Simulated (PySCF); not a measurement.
Method: delta-SCF UKS SCAN, pcX-2 on the ionised atom, pcseg-1 elsewhere, spin-free X2C (PySCF 2.14.0). Geometries: PBE0-D3(BJ)/def2-SVP; isolated species, one conformer each. Values against the vacuum level.

(1) Rank by computed C 1s binding energy, lowest first.
A. C3 in `[CH3:1][CH2:2][CH2:3][BH:4][c:5]1[cH:6][cH:7][cH:8][o:9]1`
B. C2 in `[CH3:1][C:2](=[O:3])[O:4][C@H:5]1[CH2:6][O:7][GeH2:8][O:9]1`
C. C5 in `[CH:1]#[C:2][B:3]1[CH2:4][CH2:5][CH2:6][C@H:7]1[O:8][CH3:9]`
D. C6 in `[CH:1]#[C:2][C@H:3]1[CH2:4][CH2:5][CH2:6][B:7]1[O:8][CH3:9]`

(2) Rank by computed O 1s binding energy, lowest first.
A. Oxygen in `C#CB1CCC[C@H]1OC`
B. Oxygen in `CCCBc1ccco1`
C. Oxygen in `C#C[C@H]1CCCB1OC`
D. O3 in `[CH3:1][C:2](=[O:3])[O:4][C@H:5]1[CH2:6][O:7][GeH2:8][O:9]1`

## Answers

(1) A (289.61 eV), D (289.91 eV), C (290.46 eV), B (294.57 eV).

The highest is bonded to O (double bond), O and C, the lowest to C, 2 H and B; the range is 4.96 eV.

(2) D (537.63 eV), A (538.04 eV), C (538.62 eV), B (539.83 eV).

From the lowest up, the atoms are bonded to: C (double bond) (537.63); 2 C (538.04); C and B (538.62); 2 C (aromatic in the SMILES) (539.83).

Run times: 4 timed runs behind this (inputs of 17 to 20 atoms) needed 3.1 to 7 min of wall time each, on one thread of Arm Neoverse N1 or Arm Neoverse V1. The hosts were shared, so the times are rough.
